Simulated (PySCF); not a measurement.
Ga(H)2(Me)(NH3) (CH8GaN), SMILES N.[CH3][GaH2] (of its parts, which are bonded in the computed structure), neutral, multiplicity 1.

The structure is a stationary point at B3LYP-D3(BJ)/def2-SVP. The structure was generated by enumeration; whether it is a known compound was not checked.

These are PySCF with IEF-PCM-ωB97X/def2-SVP values and carry that method's errors.

The values are the electrostatic part of the solvation free energy, E(continuum) − E(gas) at the gas-phase geometry, in a cavity of scaled van der Waals radii (PySCF's table); cavitation and dispersion terms are not included. A continuum can't describe solvent molecules that bind to the metal. In vacuum the orbital gap is 11.87 eV. The dipole moment in vacuum is 5.05 D.

```
solvent              ε  ΔG(elec) (kcal/mol)  dipole (D)  gap (eV)
---------------  -----  -------------------  ----------  --------
water            78.36                -10.9        6.14     12.55
dichloromethane   8.93                  ___         ___       ___
benzene           2.27                 -5.2        5.54     12.30
```

Question: Some entries are withheld; supply them. (Estimate from the structure and the level; the computed values follow.)

Answer: 
- dichloromethane, ΔG(elec) (kcal/mol): -9.4
- dichloromethane, dipole (D): 5.97
- dichloromethane, gap (eV): 12.51
